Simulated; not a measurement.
All-electron atom: the strontium ion Sr4+ in [Ar] 3d10 4s2 4p4.

All-electron calculation, non-relativistic Kohn-Sham, MS2 meta-GGA, spin-unpolarised, spherical densities, point nucleus; meta-GGA in the generalised Kohn-Sham scheme; relativity is left out, which matters for an element this heavy. Program: a radial shooting solver on a logarithmic mesh with Libxc functionals.

Energy parts (Ry):
part                        energy
total                  -6257.24296
kinetic                 6254.07135
electron-nucleus      -14803.02679
Hartree                 2495.49677
exchange-correlation    -203.78428

Orbitals (lengths in bohr, moments of r in powers of bohr):
| orbital | occ. | eigenvalue (Ry) | <r^4> | <r^2> |
|---|---|---|---|---|
| 1s | 2 | -1152.715 | 0.00001184 | 0.002159 |
| 2s | 2 | -157.3789 | 0.002315 | 0.03672 |
| 2p | 6 | -143.3960 | 0.001589 | 0.02828 |
| 3s | 2 | -27.48835 | 0.1290 | 0.2876 |
| 3p | 6 | -22.32318 | 0.1422 | 0.2934 |
| 3d | 10 | -13.12197 | 0.1794 | 0.2980 |
| 4s | 2 | -6.12041 | 5.796 | 1.983 |
| 4p | 4 | -4.75963 | 8.600 | 2.382 |
| 4d | 0 | -2.69184 | 26.21 | 4.013 |
| 5s | 0 | -2.17278 | 137.5 | 9.966 |

The highest occupied level is 4p at -64.758 eV. The electron density at the nucleus is 3.809e+04 e/bohr^3.

Run on one thread of a shared host, so times are rough (Arm Neoverse N1): 0.11 s of CPU time, 0.11 s wall, 11 iterations on 2476 mesh points.
